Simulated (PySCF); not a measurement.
Several orderings of computed values.

Species are written as SMILES; each is one conformer at its optimised geometry, gas phase, non-relativistic unless stated. Electronic properties by PySCF.

The conformers computed, where there is a choice (atom-mapped SMILES and torsion angles):
- `[OH:1][SiH:2]1[NH:3][SiH2:4][NH:5]1`: H–O1–Si2–N3 48°
- `[CH:1]#[C:2][C:3](=[O:4])[OH:5]`: H–O5–C3–C2 180°
- `[CH3:1][O:2][CH2:3][c:4]1[cH:5][o:6][cH:7][n:8]1`: C1–O2–C3–C4 69°, O2–C3–C4–C5 60°
- `[CH2:1]=[CH:2][CH2:3][F:4]`: C1–C2–C3–F4 0°
- `[CH:1]#[C:2][C@@H:3]([CH2:4][F:5])[C:6]([NH2:7])=[O:8]`: C2–C3–C4–F5 -78°, C2–C3–C6–N7 39°, H–N7–C6–C3 -8°, H–N7–C6–C3 -179°
- `[O:1]=[CH:2][NH:3][C@@H:4]1[CH:5]=[CH:6][C@H:7]1[F:8]`: O1–C2–N3–C4 1°, C2–N3–C4–C5 -132°

(1) Rank by electronic spatial extent ⟨r²⟩ about the centre of nuclear charge, lowest first (CAM-B3LYP/def2-SVPD at GFN2-xTB geometries).
A. `C/C=C/F`
B. `C=C(C)F`
C. `n1c(COC)coc1`
D. `ClC=C(Cl)Cl`
E. `C=CCF`
F. `C(C(O)=O)#C`
G. `N#CC1=CC=CC(F)=P1`
H. `N1[SiH2]N[SiH]1O`

(2) By how much do the two ends of that ranking differ?

(3) Rank by HOMO–LUMO gap, highest first (CAM-B3LYP/def2-SVPD at GFN2-xTB geometries).
A. `C#C[C@@H](CF)C(N)=O`
B. `C=CCF`
C. `O[SiH]1N[SiH2]N1`
D. `c1(COC)ncoc1`
E. `ClC=C(Cl)Cl`
F. `N#Cc1cccc(F)p1`
G. `Cc1n[nH]c(C)p1`

(4) Rank by dipole moment, highest first (CAM-B3LYP/def2-SVPD at GFN2-xTB geometries).
A. `O[SiH]1N[SiH2]N1`
B. `C#CC(=O)O`
C. `O=CN[C@@H]1C=C[C@H]1F`
D. `[nH]1nc(pc1C)C`
E. `ClC=C(Cl)Cl`
F. `N#Cc1cccc(F)p1`

(5) Rank by HOMO energy, lowest first (CAM-B3LYP/def2-SVPD at GFN2-xTB geometries).
A. `ClC=C(Cl)Cl`
B. `C#CC(=O)O`
C. `C#C[C@@H](CF)C(N)=O`
D. `COCc1cocn1`
E. `[nH]1c(pc(n1)C)C`

(6) By how much do the two ends of that ranking differ?

(7) Rank by lowest singlet excitation, highest first (TDDFT CAM-B3LYP/def2-SVPD at GFN2-xTB geometries).
A. `ClC=C(Cl)Cl`
B. `Cc1n[nH]c(C)p1`
C. `N#Cc1cccc(F)p1`
D. `C/C=C/F`
E. `C=CCF`
F. `COCc1cocn1`

(8) Give the two extremes of that set as wavelengths.

(9) Rank by static isotropic polarisability, lowest first (CAM-B3LYP/def2-SVPD at GFN2-xTB geometries).
A. `C/C=C/F`
B. `COCc1cocn1`
C. `ClC(=CCl)Cl`
D. `O[SiH]1N[SiH2]N1`
E. `Cc1n[nH]c(C)p1`
F. `C(#C)C(O)=O`

Answers

(1) B (276 bohr²), E (287 bohr²), A (341 bohr²), F (376 bohr²), H (632 bohr²), D (908 bohr²), C (978 bohr²), G (1329 bohr²).

(2) By 1053 bohr², between `N#Cc1cccc(F)p1` and `C=C(C)F`.

(3) B (10.42 eV), A (10.11 eV), C (9.37 eV), D (9.25 eV), E (8.92 eV), G (8.44 eV), F (7.35 eV).

(4) C (5.01 D), F (4.63 D), D (2.45 D), B (1.84 D), A (1.16 D), E (0.94 D).

(5) B (-9.99 eV), C (-9.13 eV), A (-8.78 eV), D (-8.57 eV), E (-7.75 eV).

(6) By 2.24 eV, between `Cc1n[nH]c(C)p1` and `C#CC(=O)O`.

(7) E (7.39 eV), D (7.17 eV), F (6.22 eV), A (5.92 eV), B (5.50 eV), C (4.48 eV).

(8) `N#Cc1cccc(F)p1`: 277 nm; `C=CCF`: 168 nm.

(9) A (38.9 au), F (41.7 au), D (64.2 au), C (67.2 au), B (69.6 au), E (84.6 au).

Run times: 11 timed runs behind this (TDDFT CAM-B3LYP/def2-SVPD; inputs of 6 to 15 atoms) needed 6.6 s to 1.7 min of wall time each (median 32 s), on one thread of various Arm Neoverse and Intel Xeon processors (where recorded). Some hosts were shared with other jobs, which can slow a run.
